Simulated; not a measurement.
Values are calculated unless marked as measured or tabulated.
Correlation energies from several functionals, in hartree. Species: As [Ar] 3d10 4s2 4p3; B3+ [He]; Fr [Rn] 7s1; Am2+ [Rn] 5f7; Ba2+ [Xe]. Level of theory: non-relativistic Kohn-Sham, PBE, spin-polarised, spherical densities, point nucleus (a radial shooting solver on a logarithmic mesh with Libxc functionals). Every spin shell is full or empty, so the densities are truly spherical. Functionals are evaluated on that one density, not self-consistently.

\begin{tabular}{lrrrrr}
functional & As & B3+ & Fr & Am2+ & Ba2+ \\ \hline
PW92 & -2.9270 & -0.16252 & -9.0781 & -9.9571 & -5.2977 \\
VWN5 & -2.9411 & -0.16340 & -9.1140 & -9.9966 & -5.3202 \\
Wigner & -1.6709 & -0.10593 & -4.6666 & -4.9735 & -2.9011 \\
Chachiyo & -2.8820 & -0.15938 & -8.9815 & -9.8470 & -5.2307 \\
LYP & -1.5567 & -0.049926 & -4.7038 & -5.1168 & -2.7935 \\
AM05 & -2.7020 & -0.14164 & -8.5643 & -9.4194 & -4.9445 \\
SCAN & -1.5690 & -0.042301 & -5.3982 & -5.9934 & -2.9652 \\
Tao-Mo & -1.4861 & -0.032182 & -5.2494 & -5.8263 & -2.8800 \\
\end{tabular}

Cost: 5 timed runs behind this took 0.06 to 0.34 s of wall time each (median 0.22 s), on one thread (processor not recorded).
